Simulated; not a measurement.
Th XLV, configuration [Ar] 3d10 4p6 4d10 5s2 (not the ground configuration).

Method: scalar-relativistic Kohn-Sham, PBE, spin-unpolarised, spherical densities, finite nucleus; Fermi nuclear charge, rms radius 5.7848 fm; computed with a radial shooting solver on a logarithmic mesh with Libxc functionals.

Energy parts (eV):
part                       energy
total                  -683267.51
kinetic                 800779.84
electron-nucleus      -1628018.21
Hartree                 153982.26
exchange-correlation    -10011.41

Orbitals (lengths in bohr, moments of r in powers of bohr):
\begin{tabular}{lrrr}
orbital & occ. & eigenvalue (eV) & <r> \\ \hline
1s & 2 & -111951.5 & 0.01410 \\
2s & 2 & -22419.27 & 0.05923 \\
2p & 6 & -19106.08 & 0.05486 \\
3s & 2 & -7114.334 & 0.1518 \\
3p & 6 & -6184.419 & 0.1550 \\
3d & 10 & -5360.485 & 0.1406 \\
4s & 0 & -3076.886 & 0.3107 \\
4p & 6 & -2743.864 & 0.3263 \\
4d & 10 & -2419.844 & 0.3265 \\
5s & 2 & -1683.349 & 0.5475 \\
5p & 0 & -1539.294 & 0.5772 \\
\end{tabular}

The highest occupied level is 5s at -1683.3 eV. The configuration is held as typed, so some empty levels lie below it. The electron density at the nucleus is 5.693e+06 e/bohr^3 (large components only). Summed over all electrons, <r^2> = 3.093 bohr^2, which gives a Langevin (diamagnetic) susceptibility term of -2.45 x 10^-6 cm^3/mol.

Time and hardware: the run behind this took 0.11 s on one thread (processor not recorded).
